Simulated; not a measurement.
`C=C(F)[SiH3]` + `C=N` → `C=NC(=C)F` + SiH₄  (substitution at a C–Si bond)

Program: an electronic-structure code. Geometries: PBE0-D4/def2-TZVP. ΔE: electronic, gas phase. CCSD(T)/CBS is the MP2 limit (def2-TZVPP, def2-QZVPP) plus CCSD(T) − MP2 in def2-TZVPP, frozen cores. This one scheme is used for every species. Functionals use def2-TZVPP. HSE06 is defined as in plane-wave codes. Each species was taken in one conformer, which may not be the lowest.

`C=C(F)[SiH3]`:

Z-matrix (Å, degrees):
```
Si
C 1 1.877
H 1 1.485 2 109.8
H 1 1.485 2 109.8 3 119.7
H 1 1.483 2 107.6 3 -120.1
F 2 1.354 1 114.2 3 -59.8
C 2 1.323 1 126.7 3 120.2
H 7 1.084 2 121.6 1 180.0
H 7 1.082 2 119.7 1 -0.0
```

`C=N`:

Cartesian coordinates in Å:
```
C -0.047 0.149 0.358
N 0.609 -0.478 -0.517
H -1.043 0.579 0.205
H 0.392 0.283 1.348
H 0.089 -0.533 -1.394
```

`C=NC(=C)F`:

Cartesian coordinates in Å:
```
C -1.204 0.711 1.098
N -0.855 -0.061 0.154
C 0.459 -0.111 -0.242
C 0.901 -0.891 -1.219
F 1.325 0.687 0.416
H -2.252 0.726 1.387
H -0.512 1.360 1.637
H 0.195 -1.524 -1.735
H 1.944 -0.898 -1.497
```

SiH₄:

Z-matrix (Å, degrees):
```
Si
H 1 1.485
H 1 1.485 2 109.5
H 1 1.485 2 109.5 3 -120.0
H 1 1.485 2 109.5 3 120.0
```

| level | ΔE (kJ/mol) |
| --- | --- |
| PBE-D4 | -6.0 |
| ωB97M-V | 5.3 |
| B2PLYP | 0.2 |
| revPBE | -1.5 |
| r2SCANh | -6.8 |
| HSE06 | -4.9 |
| LC-ωPBE | 3.4 |
| MP2/CBS(def2) | 5.9 |

**Question.** What does CCSD(T)/CBS give? (Best estimate.)

**Answer.** Computed: +6.8 kJ/mol. The listed levels differ from it by -12.8, -1.5, -6.6, -8.3, -13.6, -11.7, -3.4, -0.9 kJ/mol.

Largest T1 diagnostic among the species: 0.013.

Leaving LDA and LC-ωPBE aside and taking each functional with its dispersion term where it has one, the values, not all of them listed here, spread over 13.6 kJ/mol, from B97M-V to ωB97M-V. LDA lies −15.3 kJ/mol from PBE without D4. At CCSD(T), def2-SVP lies −22.9 kJ/mol from the extrapolated value and def2-TZVPP −3.9 kJ/mol.

CCSD(T)/CBS has its own doubt, a few kJ/mol and more with outer-core shells, so smaller differences from it don't rank the levels.

Wall-clock times of runs on species here (5 to 9 atoms): CCSD(T)/def2-SVP single point (4 runs), 0.15 to 6.5 s each; PBE-D4/def2-TZVPP single point (4 runs), 0.6 to 4.6 s each; B97M-V/def2-TZVPP single point (4 runs), 2 to 11 s each; PBE0-D4/def2-TZVP relaxation (4 runs), 2 to 35 s each; MP2/def2-QZVPP single point (2 runs), 15 to 25 s each; PBE0-D4/def2-TZVP vibrational analysis (4 runs), 9 s to 3.1 min each. They ran on 2 threads of Arm Neoverse V2 or Intel Xeon Platinum 8259CL (where recorded). Some hosts were shared, and the program was a development build.
